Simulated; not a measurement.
All-electron atom: Mn IV in [Ar] 3d4.

Method: non-relativistic Kohn-Sham, revTPSS, spin-polarised, spherical densities, point nucleus; open shells are filled with parallel spins first; meta-GGA in the generalised Kohn-Sham scheme; computed with a radial shooting solver on a logarithmic mesh with Libxc functionals.

Energy parts (eV):
total: -31254.315
kinetic: 31230.185
electron-nucleus: -73474.536
Hartree: 12370.081
exchange-correlation: -1380.045

Orbitals (lengths in bohr, moments of r in powers of bohr; r(90%) holds 90 % of the orbital's charge):
orbital,occ.,eigenvalue (eV),<r^4>,<r^2>,r(90%)
1s down,1,-6425.126,0.00006577,0.005073,0.110
1s up,1,-6425.124,0.00006576,0.005074,0.110
2s up,1,-773.0817,0.01543,0.09401,0.437
2s down,1,-771.3902,0.01529,0.09362,0.436
2p up,3,-665.7807,0.01174,0.07596,0.407
2p down,3,-664.3205,0.01161,0.07558,0.406
3s up,1,-122.8322,1.108,0.8331,1.27
3s down,1,-118.0665,1.129,0.8396,1.28
3p up,3,-92.0507,1.472,0.9298,1.36
3p down,3,-87.1479,1.533,0.9444,1.38
3d up,4,-42.8951,3.763,1.315,1.71
3d down,0,-38.0284,4.617,1.435,1.80
4s up,0,-29.8413,57.61,6.235,3.41
4p up,0,-23.2406,99.03,8.136,3.91

The highest occupied level is 3d up at -42.895 eV. Summed over all electrons, <r^2> = 13.21 bohr^2, which gives a Langevin (diamagnetic) susceptibility term of -10.5 x 10^-6 cm^3/mol. For comparison, the ionisation energy in NIST's Atomic Spectra Database is 51.2 eV (semi-empirical). In exact Kohn-Sham theory the highest level is minus the ionisation energy, but local and semilocal functionals leave it too shallow, through self-interaction and a potential that decays too fast; potentials with the right tail come closer. Spin moment in Bohr magnetons: 4.

Cost: the run behind this took 0.12 s of wall time on one thread (processor not recorded).
